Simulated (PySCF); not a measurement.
# Electron correlation in Ra⁷⁸⁺ (radium, charge +78)

Starting occupation: [Ne]. Calculation: PySCF 2.14, in an even-tempered Gaussian basis (16 s from 17 bohr⁻², ratio 2.6; 14 p from 22 bohr⁻², ratio 2.6; 6 d from 23 bohr⁻², ratio 2.8; 3 f from 470 bohr⁻², ratio 2.8); X2C-1e with screened-nucleus spin-orbit coupling, Gaussian nucleus. Frozen: 1s2; 8 electrons correlated; the 50 highest virtual spinors left out.

MP2 pair energies summed by pair of shells (mhartree):

| pair | energy | share (%) |
| --- | --- | --- |
| 2p1/2-2p3/2 | -111.91 | 32.5 |
| 2p3/2-2p3/2 | -103.33 | 30.0 |
| 2p3/2-2s1/2 | -55.24 | 16.0 |
| 2p1/2-2s1/2 | -31.90 | 9.3 |
| 2p1/2-2p1/2 | -26.90 | 7.8 |
| 2s1/2-2s1/2 | -15.27 | 4.4 |

Total MP2 correlation energy: -344.55 mhartree.

The virtual space was cut to 52 spinors, which keep -283.84 of the -344.55 mhartree of MP2 correlation.

| level | correlation energy (mhartree) |
| --- | --- |
| CCSD | -284.52 |
| (T) | -0.01 |
| CCSD(T) | -284.53 |

Diagnostics: T1 = 1.3e-05, largest double amplitude 0.002.

Cost of the coupled-cluster step: roughly 12 core-seconds, for 8 occupied and 52 virtual spinors.

The coupled-cluster values are those of the cut space; adding the MP2 remainder, -60.71 mhartree, estimates the full space.

At this charge the one-electron X2C treatment keeps the bare 1/r₁₂, with no two-electron picture change or Breit term. The effect here is smaller than on the frozen 1s shell.
